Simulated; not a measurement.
Isolated molecules relaxed with PBE0-D4/def2-TZVP; ΔE leaves out vibrations. CCSD(T)/CBS adds triple-zeta CCSD(T) − MP2 to the extrapolated MP2 energy (def2 sets, frozen cores). This one scheme is used for every species. DFT in def2-TZVPP. B3LYP here is the variant with VWN-RPA as its local correlation; programs differ in this. Scalar relativity is left out up to krypton.

`FC(F)(F)C1=CC(C(F)(F)F)=[O+][Zn-]([Cl])[O]1` + `C[Si]Cl` → `[CH3][Zn-]1[O]C(C(F)(F)F)=CC(C(F)(F)F)=[O+]1` + `Cl[Si]Cl`  (redistribution)

CCSD(T)/CBS gives +7.9 kJ/mol.

Problem. Another level gave -6.5 kJ/mol. Which?
A. PBE-QIDH/def2-TZVPP
B. revPBE-D4/def2-TZVPP
C. B3LYP/def2-TZVPP
D. B97M-V/def2-TZVPP

Solution. C. B3LYP -6.5, revPBE-D4 -11.9, B97M-V 1.0, PBE-QIDH 6.2 kJ/mol.

Largest T1 diagnostic among the species: 0.015.

From BLYP to BHLYP (50 % exact exchange), in def2-TZVPP and without D4, ΔE moves by +28.6 kJ/mol. Leaving LDA and LC-ωPBE aside and taking each functional with its dispersion term where it has one, the values, not all of them listed here, spread over 27.3 kJ/mol, from BLYP-D4 to BHLYP-D4. In def2-TZVPP, CCSD(T) changes the Hartree–Fock value by −33.8 kJ/mol (the triples alone add −5.8 kJ/mol) and MP2 by −42.0 kJ/mol.

Wall times of runs on species here: PBE0-D4/def2-TZVP vibrational analysis (3 runs), 7.5 to 98 s each. They ran on 2 to 11 threads of AMD EPYC 7R13 (where recorded), plus one NVIDIA H100 GPU for one of the runs. Some shared hosts; development build.
